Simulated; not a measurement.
Coupled-cluster diagnostics for Cu(SMe2)(vinyl) (C4H9CuS).

Geometry of the singlet (PBE-D4/def2-SVP):

```xyz
15

C    -2.234    0.393    0.987
C    -0.776   -1.992    1.228
C     2.103    1.183   -1.080
C     2.598    1.319   -2.332
Cu    0.524    0.265   -0.619
S    -1.345   -0.819   -0.053
H    -1.563    0.813    1.760
H    -3.117   -0.087    1.452
H    -2.566    1.204    0.312
H    -0.165   -1.474    1.991
H    -1.648   -2.490    1.695
H    -0.153   -2.745    0.711
H     2.708    1.669   -0.282
H     2.100    0.888   -3.221
H     3.535    1.872   -2.549
```

Correlated methods freeze 18 core orbitals. Another isomer (singlet) lies 0.93 eV lower at PBE0-D4/def2-TZVP; other spin states weren't run for this one.

Task: Estimate the CCSD(T) correlation energy, the shares of MP2 and (T), T1 and the reference's ⟨S²⟩ for: charge 0, singlet, own geometry in def2-SVP; and the rough time on 4 threads of Arm Neoverse V1 on a shared host.

Result: 
```
                          state     basis  correlation (eV)  MP2 share (%)  (T) share (%)     T1  ⟨S²⟩ (pure)  wall time                  remarks
charge 0, singlet, own geometry  def2-SVP           -30.085           93.8            3.9  0.020  0.00 (0.00)       41 s  restricted SCF unstable
```
Customary marks for T1 are 0.02 (closed shells), 0.045 (open shells) and about 0.05 (3d metals). T1 stays under 0.02 throughout.
